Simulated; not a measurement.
The numbers below are computed, except where a source is named.
Fe4+, 22 electrons, occupied as [Ar] 3d4.

Code: a radial shooting solver on a logarithmic mesh with Libxc functionals. Model: scalar-relativistic Kohn-Sham, BLYP, spin-polarised, spherical densities, point nucleus; open shells are filled with parallel spins first.

Energy parts (eV):
part                      energy
total                 -34526.425
kinetic                34945.283
electron-nucleus      -81242.688
Hartree                13250.381
exchange-correlation   -1479.401

Orbitals (lengths in bohr, moments of r in powers of bohr; r(max) is where P^2 peaks):
orbital  occ.  eigenvalue (eV)       <r^4>   r(max)      <r>
1s up       1        -7061.447  0.00005432  0.03826  0.05846
1s down     1        -7061.454  0.00005431  0.03826  0.05846
2s up       1        -882.0706     0.01241   0.2225   0.2672
2s down     1        -879.7278     0.01230   0.2223   0.2667
2p up       3        -760.6721    0.009497   0.1799   0.2358
2p down     3        -758.8864    0.009390   0.1797   0.2352
3s up       1        -154.1478      0.8327   0.6948   0.7937
3s down     1        -148.9557      0.8561   0.6961   0.7978
3p up       3        -119.6828       1.080   0.7035   0.8271
3p down     3        -114.6221       1.131   0.7056   0.8339
3d up       4         -65.1709       2.199   0.6721   0.9134
3d down     0         -60.3557       2.583   0.6802   0.9407
4s up       0         -44.5905       33.09    1.884    2.060
4s down     0         -43.4287       35.91    1.931    2.108
4p up       0         -36.1731       51.64    2.088    2.291

The highest occupied level is 3d up at -65.171 eV. Spin moment in Bohr magnetons: 4. Summed over all electrons, <r^2> = 11.00 bohr^2, which gives a Langevin (diamagnetic) susceptibility term of -8.71 x 10^-6 cm^3/mol.

Timing: the calculation behind this took 0.2 s of wall time on one thread (processor not recorded).
